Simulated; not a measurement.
Bk+, 96 electrons, occupied as [Rn] 5f9 7d1 (not the ground configuration). Calculated with a radial shooting solver on a logarithmic mesh with Libxc functionals: Dirac Kohn-Sham, PBE, spin-unpolarised, spherical densities, finite nucleus; open shells are shared between the two j in proportion to 2j + 1; Fermi nuclear charge, rms radius 5.82 fm (estimated from 0.836 A^(1/3) + 0.57 fm).

Normalised radial functions P(r) = r R(r) (large component), r in bohr:

```
   r/bohr * 5f5/2, o 5f7/2, + 7d3/2 (the largest magnitude, 0.969, reaches the edge; | marks zero, & curves that meet)
 0.002029                             &
 0.002862                             &
 0.004037                             &
 0.005649                             &
 0.007968                             &
  0.01124                             &
  0.01586                             &
  0.02219                             &
   0.0313                             &
  0.04415                             |&
  0.06227                             |+&
  0.08714                             |+  o*
   0.1229                             |+      o*
   0.1734                            +|            &
   0.2446                           + |            &
   0.3422                            +|    *o
   0.4827                   *o        | +
   0.6809     *o                      |  +
   0.9605  &                          +
    1.355        &                +   |
    1.896                &      +     |
    2.674                      o* +   |
    3.772                          o* | +
    5.321                            &|        +
    7.446                             &           +
     10.5                             &       +
    14.82                             & +
     20.9                             &
```

5f5/2: eigenvalue -14.291 eV, 1 radial node at r = 0.390 bohr, <r> = 1.21 bohr, 90 % of the charge inside 1.96 bohr. 5f7/2: eigenvalue -12.824 eV, 1 radial node at r = 0.396 bohr, <r> = 1.25 bohr, 90 % of the charge inside 2.05 bohr. 7d3/2: eigenvalue -3.495 eV, 4 radial nodes at r = 0.141, 0.373, 0.935, 3.39 bohr, <r> = 7.76 bohr, 90 % of the charge inside 10.9 bohr.

The calculation behind this took 0.32 s of wall time on one thread (processor not recorded).
